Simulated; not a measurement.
These are B3LYP-D3(BJ)/def2-TZVP // PBE0-D3(BJ)/def2-SVP values and carry that method's errors. Isolated molecules, 0 K electronic values unless said otherwise. One relaxed conformer stands for a flexible species; it need not be the lowest. B3LYP has the VWN-RPA correlation part, as in Gaussian.  In the def2 sets, heavy atoms carry core potentials.

Reference species (SMILES): `C[CH](C)[Bi]([OH])[OH]` (neutral, multiplicity 1).

```
Item                                       Value
--------------------------------------  --------
vertical ionisation energy (Delta-SCF)   8.76 eV
LUMO                                    -1.12 eV
HOMO                                    -6.76 eV
HOMO–LUMO gap                            5.64 eV
```

After one change: the vertical ionisation energy (Delta-SCF) increases by 0.93 eV; the LUMO increases by 0.12 eV; the HOMO drops by 0.71 eV; the HOMO–LUMO gap rises by 0.82 eV.

Which change was made? The new species is one of these.
A. `[CH3][Bi]([OH])[OH]` (O–Bi–O–H torsion 65°, O–Bi–O–H torsion -65°)
B. `[OH][Bi]([OH])[C](F)(F)F` (H–O–Bi–O torsion 59°, O–Bi–O–H torsion -57°)
C. `C=[CH][Bi]([OH])[OH]`
D. `C=CC[CH2][Bi]([OH])[OH]`

A, `[CH3][Bi]([OH])[OH]` (O–Bi–O–H torsion 65°, O–Bi–O–H torsion -65°)
